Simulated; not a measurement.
# Molecular dynamics of C$_{2}$H$_{5}$AlO

input.yaml

```yaml
crystal:
  periodic: [false, false, false]
  atoms:
    - { symbol: O, position_ang: [-2.048682, -0.499526, 0.475681] }
    - { symbol: C, position_ang: [-1.091342, 0.053292, 0.993643] }
    - { symbol: C, position_ang: [-0.037723, 0.654924, 0.124221] }
    - { symbol: Al, position_ang: [1.038533, -0.615696, -0.93027] }
    - { symbol: H, position_ang: [-0.976765, 0.163006, 2.108659] }
    - { symbol: H, position_ang: [-0.629747, 1.103067, -0.685247] }
    - { symbol: H, position_ang: [0.583152, 1.43052, 0.6168] }
    - { symbol: H, position_ang: [0.912812, -2.27644, -0.780669] }
    - { symbol: H, position_ang: [2.14334, -0.081526, -1.917047] }
basis:
  gaussian: { orbitals: cc-pVDZ }
hamiltonian:
  xc: blyp
  dispersion: d4
md:
  timestep: 0.5
  n_steps: 100
  ensemble: nvt_nose_hoover
  temperature: 400.0
  initial_velocities: maxwell_boltzmann
  seed: 938901
  nose_hoover: { tau: 50.0, chain_length: 5 }
scf:
  lower_state_search: "off"
```

Launched with:

```bash
$ dft run input.yaml --threads 1 --pin off --max-ram 2048MiB --backend cpu --events-out ev --progress --plain --runs-dir out
```

It goes on from the last frame of an earlier run, with new velocities.

Output, in part (step lines, the closing report, with atoms numbered from 0):

```
md step     0: t =     0.00 fs  T =   400.0 K  F+E_penalty+E_count = -10797.45182141 eV  E_kin = 0.361928 eV  conserved = -10797.08989341 eV  (19 SCF iters)
[... lines left out ...]
Total energy: -10797.32453407 eV, -396.7943579376 hartree
Atom 0 at    -2.061890    -0.498566     0.511472 Å, force    -0.338821    -0.133109     0.174666 eV/Å
Atom 1 at    -0.989232    -0.042880     0.890147 Å, force    -0.239252     0.504299    -0.963409 eV/Å
Atom 2 at    -0.090851     0.830582     0.069243 Å, force     0.542652    -1.069671     0.230516 eV/Å
Atom 3 at     0.992310    -0.641145    -0.875408 Å, force     1.184285     0.309395    -0.565071 eV/Å
Atom 4 at    -0.515442    -0.361900     1.852916 Å, force     0.048379    -0.048755     0.491098 eV/Å
Atom 5 at    -0.476551     1.456649    -0.757773 Å, force    -0.375021    -0.007852     0.172104 eV/Å
Atom 6 at     0.639265     1.357808     0.706041 Å, force     0.179568     0.258747    -0.044553 eV/Å
Atom 7 at     0.909204    -2.243897    -0.887602 Å, force    -0.427172     0.150583     0.241856 eV/Å
Atom 8 at     2.339559    -0.151197    -1.719353 Å, force    -0.574617     0.036364     0.262793 eV/Å
Dipole moment:     0.354848     0.248910     0.042707 e Å
```

The steps, from the saved trajectory:

```csv
time (fs),T (K),potential energy less start (eV),conserved less start (meV/atom)
0.0,400,0.000,0.00
1.5,321,0.073,0.10
3.0,286,0.104,0.10
4.5,298,0.093,0.02
6.0,258,0.129,0.04
7.5,193,0.189,0.12
9.0,189,0.194,0.12
10.5,253,0.136,0.05
12.0,301,0.093,0.02
13.5,304,0.092,0.09
15.0,328,0.072,0.07
16.5,356,0.048,0.01
18.0,324,0.079,0.06
19.5,278,0.123,0.12
21.0,294,0.111,0.10
22.5,348,0.063,0.02
24.0,350,0.064,0.02
25.5,301,0.111,0.09
27.0,277,0.135,0.09
28.5,286,0.130,0.07
30.0,295,0.125,0.07
31.5,303,0.120,0.08
33.0,312,0.115,0.05
34.5,290,0.138,0.05
36.0,243,0.184,0.11
37.5,239,0.191,0.09
39.0,268,0.168,0.07
40.5,295,0.147,0.07
42.0,316,0.133,0.06
43.5,313,0.141,0.06
45.0,282,0.173,0.08
46.5,250,0.208,0.13
48.0,282,0.183,0.11
49.5,346,0.130,0.01
```

All steps were run. The conserved energy stayed within 0.14 meV per atom of its start (net change 0.0098 meV per atom), so the integration is sound. The mean temperature of the second half is 28 % below the set value. A run of 0.05 ps of so small a system gives no equilibrium averages.

The same pairs are bonded in the first frame and the last. Pairs count as bonded within 1.25 times the sum of covalent radii (0.12 Å more for H–H).

Last frame:

```xyz
9
Properties=species:S:1:pos:R:3
O -2.062 -0.499 0.511
C -0.989 -0.043 0.890
C -0.091 0.831 0.069
Al 0.992 -0.641 -0.875
H -0.515 -0.362 1.853
H -0.477 1.457 -0.758
H 0.639 1.358 0.706
H 0.909 -2.244 -0.888
H 2.340 -0.151 -1.719
```

Time of the run: 2.8 min on 1 thread of Arm Neoverse V1 (shared host), peak memory 0.11 GiB.
